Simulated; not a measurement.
Reactions of `[OH][Zr]([OH])([F])[F]`.

Isolated molecules relaxed with PBE0-D4/def2-TZVP; ΔE leaves out vibrations. CBS: MP2 limit from def2 TZ/QZ plus the TZ coupled-cluster correction, frozen cores. This one scheme is used for every species. DFT in def2-TZVPP. B3LYP here is the variant with VWN-RPA as its local correlation; programs differ in this. Elements past krypton have def2 core potentials. For Se, Zr outer-core shells are correlated without core-valence functions, which leaves a few kJ/mol of doubt a bond. Scalar relativity is left out up to krypton. One conformer a species, not always the lowest.

| reaction | CCSD(T)/CBS(def2) (eV) |
| --- | --- |
| `[OH][Zr]([OH])([F])[F]` + `C[SiH2][SiH2][SeH]` → `[OH][Zr]([F])([F])[SeH]` + `C[SiH2][SiH2]O` | 0.21 |
| `[OH][Zr]([OH])([F])[F]` + `C#CCCCC` → `C#[C][Zr]([OH])([OH])[F]` + `CCCCF` | 2.14 |
| `[OH][Zr]([OH])([F])[F]` + `O[SiH2][SiH2]S` → `[OH][Zr]([F])([F])[SH]` + `O[SiH2][SiH2]O` | ? |
| `[OH][Zr]([OH])([F])[F]` + `NB[SeH]` → `[OH][Zr]([F])([F])[SeH]` + `NBO` | -0.24 |

Question: Fill in the missing values. (Estimate.)

Answer: the program gave: `[OH][Zr]([OH])([F])[F]` + `O[SiH2][SiH2]S` → `[OH][Zr]([F])([F])[SH]` + `O[SiH2][SiH2]O`: +0.21 eV.

Largest T1 diagnostic: 0.017, for `[OH][Zr]([F])([F])[SH]`.

Wall-clock times of runs on species here: PBE0-D4/def2-TZVP vibrational analysis (10 runs), 58 s to 3.5 min each. They ran on 2 to 4 threads of various AMD EPYC, Arm Neoverse and Intel Xeon processors (where recorded), plus one NVIDIA H100 GPU for one of the runs. Some shared hosts and GPUs; development build.
